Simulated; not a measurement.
The numbers below are computed, except where a source is named.
Pu+, 93 electrons, occupied as [Rn] 5f6 7s1 (the NIST ground configuration). Code: a radial shooting solver on a logarithmic mesh with Libxc functionals. Model: scalar-relativistic Kohn-Sham, PBE, spin-polarised, spherical densities, finite nucleus; open shells are filled with parallel spins first (spin-orbit coupling, left out, can overturn this in heavy ions); Fermi nuclear charge, rms radius 5.8948 fm.

Local quantities along the radius. ELF = 1/(1 + alpha^2) is the electron localisation function; alpha = (tau - tau_W)/tau_unif compares the Pauli kinetic energy density with that of the uniform gas (summed over spins); -r V(r) is the screened charge that the Kohn-Sham potential of spin up presents (atomic units); 4 pi r^2 rho is in e/bohr; r v_xc is r times the local exchange-correlation potential of spin up (hartree bohr). tau is taken from the large components.

r (bohr),ELF,alpha,-r V(r),4 pi r^2 rho,r v_xc
0.000862,1.000,0.01941,93.48,20.39,-0.1618
0.001003,1.000,0.02077,93.38,24.79,-0.1722
0.001178,0.999,0.02251,93.26,30.31,-0.1851
0.001382,0.999,0.02468,93.11,36.82,-0.2001
0.001622,0.999,0.02740,92.95,44.42,-0.2172
0.001903,0.999,0.03086,92.75,53.15,-0.2365
0.002233,0.999,0.03533,92.52,62.99,-0.2579
0.002621,0.998,0.04123,92.26,73.82,-0.2814
0.003076,0.998,0.04915,91.95,85.40,-0.3066
0.00358,0.996,0.05941,91.62,96.73,-0.3320
0.004202,0.994,0.07450,91.21,108.4,-0.3597
0.004931,0.991,0.09635,90.74,119.1,-0.3877
0.005786,0.984,0.1289,90.20,128.0,-0.4151
0.00679,0.969,0.1788,89.58,134.1,-0.4410
0.007968,0.938,0.2571,88.86,136.7,-0.4644
0.009351,0.873,0.3812,88.05,135.6,-0.4842
0.01097,0.752,0.5741,87.13,131.3,-0.5003
0.01277,0.590,0.8340,86.13,125.8,-0.5125
0.01499,0.429,1.153,84.95,121.0,-0.5235
0.01759,0.344,1.382,83.61,120.1,-0.5379
0.02065,0.350,1.361,82.11,125.9,-0.5709
0.02423,0.444,1.118,80.46,139.1,-0.6344
0.02843,0.586,0.8403,78.61,157.6,-0.7163
0.03336,0.701,0.6537,76.56,175.4,-0.7949
0.03915,0.745,0.5849,74.27,185.4,-0.8558
0.04558,0.712,0.6356,71.89,183.0,-0.8898
0.05349,0.586,0.8399,69.14,169.4,-0.8996
0.06277,0.419,1.178,66.16,153.4,-0.8943
0.07366,0.350,1.362,62.95,147.2,-0.9124
0.08644,0.439,1.131,59.57,156.7,-1.008
0.1014,0.608,0.8030,55.99,173.4,-1.139
0.119,0.702,0.6517,52.22,179.2,-1.228
0.1397,0.655,0.7262,48.28,162.2,-1.241
0.1626,0.466,1.071,44.42,133.4,-1.190
0.1908,0.311,1.489,40.27,112.6,-1.143
0.224,0.404,1.214,36.19,115.3,-1.262
0.2628,0.624,0.7762,32.15,128.5,-1.433
0.3084,0.716,0.6295,28.22,126.8,-1.519
0.3619,0.651,0.7325,24.53,101.8,-1.471
0.4247,0.440,1.128,21.12,69.56,-1.327
0.4984,0.304,1.512,18.01,49.24,-1.211
0.5803,0.422,1.170,15.39,43.18,-1.282
0.6809,0.617,0.7881,12.88,40.66,-1.392
0.7991,0.627,0.7708,10.58,34.47,-1.415
0.9377,0.511,0.9792,8.572,25.79,-1.367
1.1,0.418,1.181,6.887,18.68,-1.313
1.291,0.446,1.114,5.528,14.18,-1.292
1.515,0.536,0.9298,4.444,10.93,-1.269
1.778,0.565,0.8782,3.593,7.808,-1.204
2.07,0.487,1.025,2.971,5.051,-1.099
2.43,0.329,1.428,2.483,2.840,-0.9643
2.851,0.206,1.962,2.143,1.501,-0.8431
3.346,0.189,2.074,1.920,0.8088,-0.7561
3.926,0.272,1.638,1.758,0.4529,-0.6762
4.608,0.407,1.208,1.603,0.2426,-0.5673
5.407,0.490,1.020,1.505,0.1125,-0.4920
6.345,0.454,1.098,1.461,0.04183,-0.4570
7.387,0.293,1.552,1.385,0.01245,-0.3844
8.669,0.096,3.072,1.258,0.002445,-0.2577
10.17,0.014,8.531,1.141,0.0003171,-0.1413

On this mesh the ELF has minima near r = 0.018, 0.074, 0.19, 0.50, 1.1, 3.3 bohr, which separate the shells, and maxima near 0.039 (0.75), 0.12 (0.70), 0.31 (0.72), 0.80 (0.63), 1.8 (0.56), 5.4 (0.49).

Run time: the run behind this took 0.34 s of wall time on one thread (processor not recorded).
